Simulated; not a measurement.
M@E16 Frank-Kasper cages with 68 valence electrons: computed trends

9 gas-phase species were relaxed and their properties computed with B3LYP-D3(BJ)/def2-SVPD // PBE-D3(BJ)/def2-SVP. The level after // gave the geometry. B3LYP has the VWN-RPA correlation part, as in Gaussian.

The cages do not all share one shape. Among the Si cages, A and D are close to tetrahedral, while B, C, E and F relaxed to a distorted cage of lower symmetry, so differences between the two sets reflect the shape as well as the metal. Orbital energies are measured against the vacuum level. In the def2 sets, heavy atoms carry core potentials.

A: Ti@Si16 (17 atoms, charge 0, multiplicity 1)
B: Zr@Si16 (17 atoms, charge 0, multiplicity 1)
C: Hf@Si16 (17 atoms, charge 0, multiplicity 1)
D: Sc@Si16- (17 atoms, charge -1, multiplicity 1)
E: Nb@Si16+ (17 atoms, charge 1, multiplicity 1)
F: Ta@Si16+ (17 atoms, charge 1, multiplicity 1)
G: Hf@Ge16 (17 atoms, charge 0, multiplicity 1)
H: Sc@Ge16- (17 atoms, charge -1, multiplicity 1)
I: Nb@Ge16+ (17 atoms, charge 1, multiplicity 1)

| species | HOMO (eV) | LUMO (eV) | HOMO–LUMO gap (eV) | mean distance from the central atom to its bonded neighbours (Å) |
|---|---|---|---|---|
| A | -6.42 | -3.00 | 3.43 | 2.770 |
| B | -6.53 | -3.16 | 3.36 | 2.826 |
| C | -6.49 | -3.17 | 3.32 | 2.830 |
| D | -2.93 | – | – | 2.809 |
| E | -10.04 | -6.54 | 3.50 | 2.795 |
| F | -10.03 | -6.53 | 3.50 | 2.808 |
| G | -6.14 | -3.14 | 3.00 | 2.998 |
| H | -2.68 | – | – | 2.990 |
| I | -9.53 | -6.57 | 2.96 | 2.962 |

The HOMO runs from -10.04 eV (E) to -2.68 eV (H), a spread of 7.36 eV. Leaving out the anions D and H, the LUMO runs from -6.57 eV (I) to -3.00 eV (A), a spread of 3.57 eV. Again without the anions, the HOMO–LUMO gap runs from 2.96 eV (I) to 3.50 eV (E), a spread of 0.54 eV. The mean distance from the central atom to its bonded neighbours runs from 2.770 Å (A) to 2.998 Å (G), a spread of 0.228 Å. Over A, B, C, E and F, the vertical ionisation energy (Delta-SCF) plus ε(HOMO) averages 1.23 eV, a measure of how far orbital energies of this functional are from removal energies. The fundamental gap (ionisation energy minus electron affinity) exceeds the orbital gap by 2.48 eV on average over the same species.

PBE-D3(BJ)/def2-SVPD // PBE-D3(BJ)/def2-SVP minus the first level at the same geometries, species by species (eV):

```json
[
 {"species": "A", "HOMO–LUMO gap": "-1.06", "vertical ionisation energy (Delta-SCF)": "-0.05", "vertical electron affinity (Delta-SCF)": "0.04"},
 {"species": "B", "HOMO–LUMO gap": "-1.02", "vertical ionisation energy (Delta-SCF)": "-0.07", "vertical electron affinity (Delta-SCF)": "0.09"},
 {"species": "C", "HOMO–LUMO gap": "-1.00", "vertical ionisation energy (Delta-SCF)": "-0.08", "vertical electron affinity (Delta-SCF)": "0.07"},
 {"species": "D", "HOMO–LUMO gap": "–", "vertical ionisation energy (Delta-SCF)": "–", "vertical electron affinity (Delta-SCF)": "–"},
 {"species": "E", "HOMO–LUMO gap": "-0.97", "vertical ionisation energy (Delta-SCF)": "-0.05", "vertical electron affinity (Delta-SCF)": "0.08"},
 {"species": "F", "HOMO–LUMO gap": "-0.98", "vertical ionisation energy (Delta-SCF)": "-0.05", "vertical electron affinity (Delta-SCF)": "0.09"},
 {"species": "G", "HOMO–LUMO gap": "-0.96", "vertical ionisation energy (Delta-SCF)": "–", "vertical electron affinity (Delta-SCF)": "–"},
 {"species": "H", "HOMO–LUMO gap": "–", "vertical ionisation energy (Delta-SCF)": "–", "vertical electron affinity (Delta-SCF)": "–"}
]
```

The mean shift of the HOMO–LUMO gap is -1.00 eV. The mean shift of the vertical ionisation energy (Delta-SCF) is -0.06 eV. The mean shift of the vertical electron affinity (Delta-SCF) is 0.08 eV. Orbital gaps move far more with the share of exact exchange than differences of total energies do.

Limits: lone species in the gas phase, one start for each with no search for lower structures at the DFT level, an assumed multiplicity for some, no frequency check at the DFT level, no zero-point, thermal or spin–orbit terms unless named.

Codes: unnamed code.
